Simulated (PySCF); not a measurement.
Order these species by their calculated properties.

All species are isolated and taken at one optimised geometry, non-relativistic unless stated. Electronic properties by PySCF.

Dipoles, sizes and rotational constants follow the conformer. The torsions of the flexible species, by atom-mapped SMILES:
- `[CH3:1][O:2][S:3](=[O:4])(=[O:5])[C:6]([F:7])([F:8])[F:9]`: C1–O2–S3–O4 75°, O2–S3–C6–F7 63°
- `[F:1][C:2]([F:3])([F:4])[c:5]1[cH:6][n:7][nH:8][n:9]1`: F1–C2–C5–C6 120°
- `[CH2:1]=[CH:2][c:3]1[n:4][n:5][n:6][cH:7][c:8]1[CH3:9]`: C1–C2–C3–N4 0°
- `[CH2:1]=[C:2]([CH3:3])[P@H:4]([CH3:5])=[O:6]`: C1–C2–P4–C5 125°
- `[CH3:1][O:2][CH:3]1[CH2:4][PH:5][CH2:6]1`: C1–O2–C3–C4 175°
- `[CH3:1][CH2:2][n:3]1[cH:4][p:5][cH:6][c:7]1[F:8]`: C1–C2–N3–C4 -88°
- `[CH2:1]=[CH:2][c:3]1[n:4][n:5][cH:6][n:7]1[CH:8]=[CH2:9]`: C1–C2–C3–N4 0°, C6–N7–C8–C9 0°

(1) Rank by lowest triplet excitation (Tamm–Dancoff), highest first (TDA PBE0/def2-SVPD at GFN2-xTB geometries).
A. `p1c(C)sc(c1)F`
B. `O=[P@@]1([C@H](C)C1)C`
C. `COS(=O)(=O)C(F)(F)F`
D. `C#CC1=NN(C)N=C1C`
E. `C=Cc1nnncc1C`
F. `FC(F)(F)c1cn[nH]n1`

(2) Rank by smallest rotational constant, lowest first (GFN2-xTB).
A. `C#Cc1nn(C)nc1C`
B. `C[C@@H]1C[P@]1(C)=O`
C. `COC1CPC1`
D. `COS(=O)(=O)C(F)(F)F`
E. `CCN1C=PC=C1F`
F. `C=C(C)[P@H](C)=O`

(3) Rank by lowest singlet excitation, lowest first (TDDFT PBE0/def2-SVPD at GFN2-xTB geometries).
A. `C#Cc1nn(C)nc1C`
B. `CCn1cpcc1F`
C. `FC(F)(F)c1cn[nH]n1`
D. `C=Cc1c(cnnn1)C`

(4) Rank by HOMO energy, lowest first (PBE0/def2-SVPD at GFN2-xTB geometries).
A. `C=C(C)[P@H](C)=O`
B. `FC(F)(F)c1cn[nH]n1`
C. `COS(=O)(=O)C(F)(F)F`
D. `C#Cc1nn(C)nc1C`

(5) Give the two extremes of that set in hartree.

(6) Rank by electronic spatial extent ⟨r²⟩ about the centre of nuclear charge, lowest first (PBE0/def2-SVPD at GFN2-xTB geometries).
A. `c1n(CC)c(cp1)F`
B. `COS(=O)(=O)C(F)(F)F`
C. `C[C@@H]1C[P@]1(C)=O`
D. `C=Cc1nncn1C=C`
E. `Cc1pcc(F)s1`
F. `FC(F)(F)c1cn[nH]n1`

(7) Rank by static isotropic polarisability, highest first (PBE0/def2-SVPD at GFN2-xTB geometries).
A. `FC(F)(F)C1=NNN=C1`
B. `C=Cc1nncn1C=C`
C. `O(S(=O)(C(F)(F)F)=O)C`
D. `C=C(C)[P@H](C)=O`
E. `C[C@@H]1C[P@]1(C)=O`
F. `CCn1cpcc1F`
G. `C#CC1=NN(C)N=C1C`

(8) Give the two extremes of that set as polarisability volumes in Å³.

Answers

(1) C (7.60 eV), B (5.65 eV), F (5.01 eV), D (3.99 eV), A (2.84 eV), E (2.62 eV).

(2) A (0.935 GHz), E (1.036 GHz), D (1.091 GHz), C (1.468 GHz), F (1.726 GHz), B (1.972 GHz).

(3) D (3.14 eV), B (5.41 eV), A (5.53 eV), C (6.28 eV).

(4) C (-9.40 eV), B (-8.90 eV), A (-7.79 eV), D (-6.93 eV).

(5) `COS(=O)(=O)C(F)(F)F`: -0.345 Eh; `C#Cc1nn(C)nc1C`: -0.255 Eh.

(6) C (730 bohr²), E (1009 bohr²), F (1031 bohr²), A (1116 bohr²), B (1154 bohr²), D (1190 bohr²).

(7) B (96.1 au), G (92.6 au), F (89.1 au), D (74.9 au), E (73.3 au), C (58.2 au), A (55.2 au).

(8) `FC(F)(F)c1cn[nH]n1`: 8.18 Å³; `C=Cc1nncn1C=C`: 14.23 Å³.

Cost: 10 timed runs behind this (inputs of 11 to 16 atoms) took 23 to 96 s of wall time each (median 40 s), on one thread of various Arm Neoverse and Intel Xeon processors (where recorded). Some hosts were shared, so the times are rough.
